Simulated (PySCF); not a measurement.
C₂H₅S (SMILES C[CH-]S), charge -1, singlet, at a GFN2-xTB geometry; CCSD/3-21G (PySCF).

Starting point, a job that works:

The PySCF input:
```python
from pyscf import gto, scf, cc

mol = gto.M(
    atom='''
C     1.524343    0.560931    0.314908
C     0.044534    0.876769    0.100162
S    -0.855375   -0.671745   -0.236502
H    -1.442752   -0.785433    0.974973
H    -0.042398    1.421991   -0.870869
H     2.053462    1.500953    0.524441
H     1.646050   -0.089133    1.189398
H     2.058378    0.073345   -0.524334
''',
    basis='3-21g',
    charge=-1,
    spin=0,
    verbose=4,
)

mf = scf.RHF(mol)
mf.kernel()

mycc = cc.CCSD(mf)
mycc.kernel()
print('E(CCSD) = %.10f' % mycc.e_tot)
```

It converges to -473.93865 Eh.

Edit:
```diff
     atom='''
-C     1.524343    0.560931    0.314908
-C     0.044534    0.876769    0.100162
-S    -0.855375   -0.671745   -0.236502
-H    -1.442752   -0.785433    0.974973
-H    -0.042398    1.421991   -0.870869
-H     2.053462    1.500953    0.524441
-H     1.646050   -0.089133    1.189398
-H     2.058378    0.073345   -0.524334
+C     1.52434303    0.56093113    0.31490785
+C     0.04453370    0.87676947    0.10016236
+Ss    -0.85537500   -0.67174547   -0.23650192
+H    -1.44275204   -0.78543274    0.97497304
+H    -0.04239817    1.42199110   -0.87086914
+H     2.05346159    1.50095317    0.52444131
+H     1.64604989   -0.08913262    1.18939805
+H     2.05837829    0.07334497   -0.52433387
 ''',
```

Q: What happens when this is run?

A: The element symbol of atom 3 was typed as Ss. The program stops before any SCF cycle: `RuntimeError: Unsupported atom symbol SS`.

Edit:
```diff
 mf = scf.RHF(mol)
+mf.max_cycle = 4
 mf.kernel()
```

Q: What does the program do after this edit?

A: max_cycle is too small for the SCF. The SCF stops after 4 cycles with `SCF not converged.`, but the script goes on: CCSD runs on the unconverged orbitals and here still converges to -473.93865 Eh.

Edit:
```diff
 mf = scf.RHF(mol)
-mf.kernel()
+mf.kernel
+print('E =', mf.e_tot)
```

Q: Predict the outcome of the edited job.

A: mf.kernel was named but not called. The script prints E = 0, as no SCF has run by then; the correlated step runs the SCF itself and ends at -473.93865 Eh, so the printed SCF energy alone is wrong.

Edit:
```diff
     atom='''
-C     1.524343    0.560931    0.314908
-C     0.044534    0.876769    0.100162
-S    -0.855375   -0.671745   -0.236502
-H    -1.442752   -0.785433    0.974973
-H    -0.042398    1.421991   -0.870869
-H     2.053462    1.500953    0.524441
-H     1.646050   -0.089133    1.189398
-H     2.058378    0.073345   -0.524334
+C     1.52434303    0.56093113    0.31490785
+C     0.04453370    0.87676947    0.10016236
+S    -0.85537500   -0.67174547   -0.23650192
+S    -0.85537500   -0.67174547   -0.23650192
+H    -1.44275204   -0.78543274    0.97497304
+H    -0.04239817    1.42199110   -0.87086914
+H     2.05346159    1.50095317    0.52444131
+H     1.64604989   -0.08913262    1.18939805
+H     2.05837829    0.07334497   -0.52433387
 ''',
```

Q: What does the program do after this edit?

A: The line of atom 3 was pasted twice. The program stops before any SCF cycle: `RuntimeError: Ill geometry`.
